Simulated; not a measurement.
Reactions of `[CH3][Al]([GaH2])[Br]`.

Program: an electronic-structure code. Geometries: PBE0-D4/def2-TZVP. ΔE: electronic, gas phase. CBS: MP2 limit from def2 TZ/QZ plus the TZ coupled-cluster correction, frozen cores. This one scheme is used for every species. Functionals use def2-TZVPP. def2 core potentials past Kr. For Br, Ga, Sb, Se outer-core shells are correlated without core-valence functions, which leaves a few kJ/mol of doubt a bond. Scalar relativity is left out up to krypton. Each species was taken in one conformer, which may not be the lowest.

```
                                                                                reaction  RPA@PBE/def2-TZVPP (eV)  ωB97M-V (eV)  revPBE-D4 (eV)  CCSD(T)/CBS(def2) (eV)
                   `[CH3][Al]([GaH2])[Br]` + `C[SeH]` → `C[Se][GaH2]` + `[CH3][AlH][Br]`                    -0.87         -0.92           -0.84                   -0.93
                        `[CH3][Al]([GaH2])[Br]` + HBr → `[CH3][Al]([Br])[Br]` + `[GaH3]`                    -1.34         -1.47           -1.29                   -1.42
                        `[CH3][Al]([GaH2])[Br]` + `BO` → `B[O][GaH2]` + `[CH3][AlH][Br]`                    -0.39         -0.38           -0.23                   -0.34
           `[CH3][Al]([GaH2])[Br]` + `[OH][SbH2]` → `[GaH2][O][SbH2]` + `[CH3][AlH][Br]`                    -0.59         -0.56           -0.41                   -0.55
      `[CH3][Al]([GaH2])[Br]` + `O[SiH](S)Cl` → `S[SiH](Cl)[O][GaH2]` + `[CH3][AlH][Br]`                    -0.75         -0.71           -0.55                   -0.69
`[CH3][Al]([GaH2])[Br]` + `[SiH3]N[SiH3]` → `[SiH3][N]([SiH3])[GaH2]` + `[CH3][AlH][Br]`                    -0.47         -0.40           -0.31                   -0.44
       `[CH3][Al]([GaH2])[Br]` + `CC(C)BCl` → `C[CH](C)[Al]([CH3])[Br]` + `Cl[BH][GaH2]`                     0.63          0.64            0.67                    0.65
            `[CH3][Al]([GaH2])[Br]` + `C#C[SiH3]` → `C#C[SiH2][GaH2]` + `[CH3][AlH][Br]`                     0.15          0.11            0.10                    0.14
           `[CH3][Al]([GaH2])[Br]` + `C=CCBr` → `[CH3][Al]([Br])[Br]` + `C=C[CH2][GaH2]`                    -1.86         -1.98           -1.82                   -2.02
```

Largest T1 diagnostic: 0.016, for `[GaH2][O][SbH2]`.

Wall-clock times of runs on species here (2 to 16 atoms): revPBE-D4/def2-TZVPP single point (22 runs), 0.55 to 3.3 s each on 2 to 4 threads, plus one NVIDIA H100 GPU for one of the runs; PBE0-D4/def2-TZVPP single point (22 runs), 0.5 to 6 s each on 2 to 4 threads, plus one NVIDIA H100 GPU for one of the runs; PBE0-D4/def2-TZVP relaxation (22 runs), 2.3 s to 3 min each on 2 to 4 threads, plus one NVIDIA H100 GPU for 2 of the runs; PBE0-D4/def2-TZVP vibrational analysis (22 runs), 3.5 s to 3.6 min each on 2 to 4 threads, plus one NVIDIA H100 GPU for 2 of the runs. They ran on various AMD EPYC, Arm Neoverse and Intel Xeon processors (where recorded). Some hosts and some GPUs were shared, and the program was a development build.
